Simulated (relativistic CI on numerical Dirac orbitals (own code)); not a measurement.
Method of calculation: Dirac-Coulomb-Breit CI, KLI orbitals optimised for each configuration, QED by a radiative potential, unscaled Slater integrals (own radial code, finite nucleus).

The strongest absorption lines from the ground level of an ion, among the configurations computed and to levels below about 323 eV (vacuum wavelength in Å, gf): 47.408 (13), 47.863 (2.8), 48.408 (2.6), 48.693 (1.1), 52.008 (1.2), 58.940 (1), 59.005 (1.3), 60.124 (1.3).

Problem. Which ion is it?
A. Ds³⁷⁺
B. Ds⁴¹⁺
C. Lv⁴⁵⁺
D. Ds³⁹⁺

Solution. D. Ds³⁹⁺ has 71 electrons and the ground level 5s²5p⁶5d³ ²D3/2; the strongest line goes to 5s²5p⁶5d²5f ²F°5/2. The pattern of lines fixes the number of electrons, and along that sequence the line energies rise steadily with the charge (about as its square where n changes within one kind of shell, about linearly where n is kept but much faster in heavy ions where fine structure, which grows about as Z⁴, sets the gap, and irregularly where shells cross), which fixes Z. Configurations outside the model, such as inner-shell arrays, can give stronger lines. At this charge energies of transitions that change n are usually good to better than 1 %, and those within a shell (Δn = 0) to a few per cent. Terms inside the open d or f shell come out 10 to 20 % too wide with unscaled integrals.

LS names give the leading component of a level, which can be under half, so a name can repeat, a term be missing and a line seem to break the LS rules.

Timing: the calculation behind this needed 4.9 s (wall time) on one thread of Arm Neoverse N1. The host was shared with other jobs, which can slow a run.
